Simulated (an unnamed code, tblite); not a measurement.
Cost and result up the ladder for Ga(AsMe3)H3 (C₃H₁₂AsGa) (17 atoms). Total charge 0; singlet. Geometry: r2SCAN-D4/def2-SVP.

```xyz
17

Ga    0.145    2.268   -1.235
As    0.003    0.047   -0.022
C     1.236   -0.215    1.462
C    -1.707   -0.383    0.802
C     0.335   -1.539   -1.099
H     1.098   -1.207    1.919
H     1.061    0.567    2.215
H     2.267   -0.119    1.092
H    -1.954    0.394    1.540
H    -2.486   -0.386    0.026
H    -1.671   -1.365    1.296
H    -0.396   -1.573   -1.920
H     1.343   -1.473   -1.533
H     0.252   -2.453   -0.492
H     1.636    2.174   -1.739
H    -0.161    3.225   -0.019
H    -1.002    2.039   -2.294
```

The unnamed code on 2 threads of AMD EPYC 7R13 on a shared host. Times are rough, summed over both states, and most runs start from the orbitals of an earlier one. PBE0-D4/def2-TZVP serves as the yardstick here, not as an exact answer. The other state is a doublet.

The xTB rows come from tblite. HOMO above LUMO, or a gap near zero within one spin, warns that the state may not be the lowest or that an electron is smeared out.

Run but left out: PBE-D4/def2-TZVP (charge +1 doublet: an occupied level 0.01 eV above an empty one).

Raw xTB energies of ions are shifted by several eV.

| level | functions | wall time |
| --- | --- | --- |
| GFN2-xTB | 42 | — |
| GFN1-xTB | 54 | — |
| revPBE-D4/def2-TZVP | 261 | 16 s |
| PBE0-D4/def2-TZVP | 261 | 46 s |

(1) Estimate what each level gives for the vertical IE (eV).

## Answers

(1) 
```json
{"level": "GFN2-xTB", "vertical IE (eV)": "13.28", "difference from PBE0-D4/def2-TZVP (eV)": "3.93", "remarks": "–"}
{"level": "GFN1-xTB", "vertical IE (eV)": "14.18", "difference from PBE0-D4/def2-TZVP (eV)": "4.83", "remarks": "–"}
{"level": "revPBE-D4/def2-TZVP", "vertical IE (eV)": "9.08", "difference from PBE0-D4/def2-TZVP (eV)": "-0.27", "remarks": "gap within one spin near zero (+1 doublet)"}
{"level": "PBE0-D4/def2-TZVP", "vertical IE (eV)": "9.35", "difference from PBE0-D4/def2-TZVP (eV)": "0.00", "remarks": "–"}
```
